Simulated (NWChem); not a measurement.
|  | SMILES | formula | geometry optimised at |
|---|---|---|---|
| A | [OH][Sr][Cl] | SrHOCl | PBE0/def2-SVP |
| B | [F][Ga]([Br])[Br] | GaBr2F | PBE-D3(BJ)/def2-SVP |
| C | [Cd]([Br])[Cl] | CdBrCl | PBE0/def2-SVP |
| D | [F][Ga]([Cl])[Cl] | GaCl2F | PBE0/def2-SVP |

### Question
Rank by dipole moment, lowest first, as NWChem gives it at Hartree-Fock/def2-QZVP; def2 core potentials past Kr. Flexible species stand in one conformer each, which need not be the lowest.

### Answer
C (0.24 D), D (0.90 D), B (1.22 D), A (5.24 D)
